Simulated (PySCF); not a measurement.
C4H6BF, SMILES C#CB(F)CC. Heavy atoms are numbered as in [CH:1]#[C:2][B:3]([F:4])[CH2:5][CH3:6]. Hydrogens are named by the atom that carries them.

Geometry: PBE-D3(BJ)/def2-SVP. This is a generated structure with no PubChem entry under its InChIKey; it may be hypothetical. One conformer was computed; it need not be the lowest.

All values below come from PBE/def2-TZVP (PySCF).

ESP charges are fitted to the potential on shells at 1.4 to 2.0 van der Waals radii. Atomic charges (e), one atom of each kind:

| atom | ESP fit | Löwdin | IAO | meta-Löwdin | Mulliken |
|---|---|---|---|---|---|
| C1 (CH) | -0.38 | -0.03 | -0.17 | -0.14 | -0.22 |
| C2 | -0.09 | 0.01 | -0.15 | -0.12 | 0.00 |
| B3 | 0.48 | -0.65 | 0.48 | 0.39 | 0.24 |
| F4 | -0.28 | 0.35 | -0.29 | -0.26 | -0.20 |
| C5 (CH2) | -0.03 | -0.23 | -0.43 | -0.32 | -0.27 |
| C6 (CH3) | -0.32 | -0.31 | -0.41 | -0.33 | -0.34 |
| H on C1 | 0.31 | 0.13 | 0.21 | 0.18 | 0.17 |
| H on C5 | 0.04 | 0.18 | 0.16 | 0.14 | 0.13 |
| H on C6 | 0.08 | 0.13 | 0.14 | 0.11 | 0.12 |

**Question.** Give the Mayer and Wiberg (Löwdin basis) orders of the bonds. (The exact figures need the calculation; the answer reports its results.)

**Answer.** 
```csv
bond,Mayer,Wiberg
C1–C2,2.73,2.85
C2–B3,1.11,1.22
B3–F4,1.26,2.04
B3–C5,1.06,1.24
C5–C6,1.00,1.27
```
